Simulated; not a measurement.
Results of a calculation; reference values are marked as such.
All-electron atom: Es VII in [Rn] 5f7.

Code: a radial shooting solver on a logarithmic mesh with Libxc functionals. Model: scalar-relativistic Kohn-Sham, BLYP, spin-polarised, spherical densities, point nucleus; open shells are filled with parallel spins first (spin-orbit coupling, left out, can overturn this in heavy ions).

Energy parts (eV):
part                       energy
total                  -920412.66
kinetic                1124627.16
electron-nucleus      -2360901.40
Hartree                 330522.64
exchange-correlation    -14661.06

Orbitals (lengths in bohr, moments of r in powers of bohr; r(max) is where P^2 peaks; r(90%) holds 90 % of the orbital's charge):
| orbital | occ. | eigenvalue (eV) | <1/r> | r(max) | r(90%) |
|---|---|---|---|---|---|
| 1s up | 1 | -139474.6 | 142.0 | 0.007034 | 0.0227 |
| 1s down | 1 | -139474.6 | 142.0 | 0.007034 | 0.0227 |
| 2s up | 1 | -26910.45 | 33.45 | 0.04287 | 0.0801 |
| 2s down | 1 | -26910.41 | 33.45 | 0.04287 | 0.0801 |
| 2p up | 3 | -21692.03 | 26.56 | 0.03757 | 0.0799 |
| 2p down | 3 | -21691.99 | 26.56 | 0.03757 | 0.0799 |
| 3s up | 1 | -7016.330 | 12.21 | 0.1221 | 0.194 |
| 3s down | 1 | -7015.175 | 12.22 | 0.1221 | 0.194 |
| 3p up | 3 | -5594.097 | 10.31 | 0.1269 | 0.207 |
| 3p down | 3 | -5592.866 | 10.31 | 0.1269 | 0.207 |
| 3d up | 5 | -4508.923 | 9.473 | 0.1042 | 0.195 |
| 3d down | 5 | -4507.948 | 9.474 | 0.1042 | 0.195 |
| 4s up | 1 | -1926.564 | 5.350 | 0.2708 | 0.405 |
| 4s down | 1 | -1925.823 | 5.348 | 0.2709 | 0.405 |
| 4p up | 3 | -1463.988 | 4.594 | 0.2935 | 0.446 |
| 4p down | 3 | -1463.374 | 4.593 | 0.2936 | 0.446 |
| 4d up | 5 | -1050.809 | 4.145 | 0.2960 | 0.472 |
| 4d down | 5 | -1050.119 | 4.145 | 0.2961 | 0.471 |
| 4f up | 7 | -630.5745 | 3.807 | 0.2534 | 0.476 |
| 4f down | 7 | -629.4700 | 3.807 | 0.2535 | 0.476 |
| 5s up | 1 | -509.8769 | 2.470 | 0.5524 | 0.812 |
| 5s down | 1 | -506.3734 | 2.479 | 0.5514 | 0.809 |
| 5p up | 3 | -361.9300 | 2.102 | 0.6184 | 0.926 |
| 5p down | 3 | -357.5060 | 2.110 | 0.6169 | 0.923 |
| 5d up | 5 | -220.2758 | 1.777 | 0.6886 | 1.08 |
| 5d down | 5 | -215.2647 | 1.782 | 0.6864 | 1.08 |
| 5f up | 7 | -88.3896 | 1.318 | 0.8197 | 1.50 |
| 5f down | 0 | -83.5476 | 1.306 | 0.8189 | 1.53 |
| 6s up | 1 | -138.2701 | 1.110 | 1.130 | 1.69 |
| 6s down | 1 | -134.3225 | 1.096 | 1.136 | 1.71 |
| 6p up | 3 | -98.5915 | 0.9038 | 1.333 | 2.04 |
| 6p down | 3 | -95.7983 | 0.8873 | 1.346 | 2.07 |
| 6d up | 0 | -61.8218 | 0.6822 | 1.688 | 2.68 |
| 6d down | 0 | -60.3324 | 0.6659 | 1.716 | 2.73 |
| 7s up | 0 | -55.9839 | 0.5272 | 2.356 | 3.39 |
| 7s down | 0 | -55.1740 | 0.5211 | 2.387 | 3.43 |

The highest occupied level is 5f up at -88.390 eV. For comparison, the ionisation energy in NIST's Atomic Spectra Database is 97 eV (theoretical). In exact Kohn-Sham theory the highest level is minus the ionisation energy, but local and semilocal functionals leave it too shallow, through self-interaction and a potential that decays too fast; potentials with the right tail come closer. The density falls to 0.001 e/bohr^3 at r = 2.97 bohr.

Time and hardware: the run behind this took 0.41 s of wall time on one thread (processor not recorded).
